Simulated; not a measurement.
```yaml
crystal:
  periodic: [false, false, false]
  atoms:
    - {symbol: Hf, position_ang: [0.006765, -0.004247, -1.814771]}
    - {symbol: C, position_ang: [-1.536426, -2.240130, 0.392329]}
    - {symbol: C, position_ang: [-0.700318, -0.998077, 0.369801]}
    - {symbol: C, position_ang: [0.732950, -0.969647, 0.361338]}
    - {symbol: C, position_ang: [1.626884, -2.173174, 0.368829]}
    - {symbol: C, position_ang: [1.153953, 0.399914, 0.367246]}
    - {symbol: C, position_ang: [2.572617, 0.877837, 0.392281]}
    - {symbol: C, position_ang: [-0.020663, 1.217704, 0.356976]}
    - {symbol: C, position_ang: [-0.077863, 2.715445, 0.351699]}
    - {symbol: C, position_ang: [-1.165777, 0.354143, 0.363266]}
    - {symbol: C, position_ang: [-2.588778, 0.822788, 0.366052]}
    - {symbol: H, position_ang: [-1.551133, -2.684800, 1.402593]}
    - {symbol: H, position_ang: [-1.150113, -3.001117, -0.302757]}
    - {symbol: H, position_ang: [-2.578482, -2.035277, 0.107275]}
    - {symbol: H, position_ang: [2.609138, -1.956756, -0.077427]}
    - {symbol: H, position_ang: [1.182862, -3.013515, -0.186699]}
    - {symbol: H, position_ang: [1.808568, -2.524856, 1.399834]}
    - {symbol: H, position_ang: [2.670482, 1.887375, -0.031833]}
    - {symbol: H, position_ang: [2.956060, 0.912879, 1.426665]}
    - {symbol: H, position_ang: [3.234535, 0.218082, -0.187242]}
    - {symbol: H, position_ang: [0.879410, 3.160865, 0.043215]}
    - {symbol: H, position_ang: [-0.311505, 3.105158, 1.358235]}
    - {symbol: H, position_ang: [-0.856829, 3.087840, -0.332239]}
    - {symbol: H, position_ang: [-2.740368, 1.654269, -0.340208]}
    - {symbol: H, position_ang: [-2.883512, 1.180221, 1.368688]}
    - {symbol: H, position_ang: [-3.285294, 0.018473, 0.086376]}
    - {symbol: F, position_ang: [1.755462, 0.377668, -2.548243]}
    - {symbol: F, position_ang: [-1.204923, 1.326813, -2.526784]}
    - {symbol: F, position_ang: [-0.537693, -1.715858, -2.534503]}
basis:
  gaussian: {orbitals: def2-TZVP}
magnetization: {spin_polarized: true, initial_magnetization: 2}
hamiltonian: {xc: pbe0, dispersion: d4}
scf: {omitted_lower_state_checks: [starts]}
output: {orbitals: {seedname: orbitals}}
```

```sh
$ dft run in.yaml --threads 4 --pin off --events-out ev --progress --plain --max-ram 6963MiB
```

(1) Does this run fit into the memory that it is given?

Answers

(1) No. It has 533 basis functions, and the program plans for 9 GiB where 7 GiB are given.

Cost: the PBE0-D4/def2-TZVP single point behind this (29 atoms in its input) lasted 21 s of wall time on 4 threads of Arm Neoverse V1. The host was shared with other jobs. The program was a development build.
